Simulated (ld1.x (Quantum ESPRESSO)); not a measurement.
**iron (Fe): excitation energies, all-electron against ultrasoft**

ld1.x (Quantum ESPRESSO) 7.5 input, shortened:

```
&input
   title='Fe', zed=26., rel=1, dft='PBE', iswitch=3,
   config='[Ar] 3d6 4s1.75 4p0.25'
 /
 &inputp
   pseudotype=3, tm=.true., lloc=-2, rcloc=0.90,
   nlcc=.false.,
   which_augfun='PSQ', rmatch_augfun_nc=.true.
 /
6
3S  1  0   2.00   0.00  1.10  1.15  0.0
4S  2  0   1.75   0.00  1.10  1.15  0.0
3P  2  1   6.00   0.00  1.20  1.45  0.0
4P  3  1   0.25   0.00  1.20  1.45  0.0
3D  3  2   6.00   0.00  1.60  1.95  0.0
3D  3  2   0.00   2.30  1.60  1.95  0.0
 &test
   configts(1)='3s2 3p6 3d6 4s1.75 4p0.25'
 /
```

Energies are relative to the spin-unpolarised reference configuration 3s2 3p6 3d6 4s1.75 4p0.25; without spin polarisation the order of configurations can differ from experiment. Not all tests gave a result: test run stopped at test 5 of 7 (negative rho), 1 before it not solved. Left out of the table: 3s2 3p6 3d4 4s0 4p0 (solver errors, printed error -1865 eV). The frozen-core shift is the all-electron ΔE with the core orbitals held at their reference shape minus the fully relaxed ΔE.

Its overlap operator is not positive definite in a basis up to 400 Ry (lowest eigenvalue p -1.90), so the file is unfit for use: the generalised eigenproblem breaks down once the basis is large enough, and its test numbers describe a broken file.

```
valence configuration  charge  ΔE all-electron (eV)  error AE − PS (meV)  frozen-core shift (meV)
  3s2 3p6 3d6 4s2 4p0       0                -1.000                  0.0                     -0.1
  3s2 3p6 3d6 4s1 4p0      +1                 7.729                 -4.7                     +0.8
  3s2 3p6 3d6 4s0 4p0      +2                23.933                  -17                     +2.2
```

Levels in the configuration 3s2 3p6 3d6 4s1 4p0:

```json
{"level": "3s", "all-electron (eV)": "-102.543", "pseudo (eV)": "-102.448"}
{"level": "3p", "all-electron (eV)": "-68.582", "pseudo (eV)": "-68.499"}
{"level": "3d", "all-electron (eV)": "-15.956", "pseudo (eV)": "-15.908"}
{"level": "4s", "all-electron (eV)": "-12.328", "pseudo (eV)": "-12.336"}
```

A variational frozen-core shift is positive and of second order in the change. This column holds negative values, so the frozen-core run of ld1.x carries numerical noise or an error of first order here, and the column gives no more than the rough size of the effect.

The ghost test of this file was not conclusive.

Run time: the run behind this needed 2.8 s of wall time on one thread (processor not recorded).
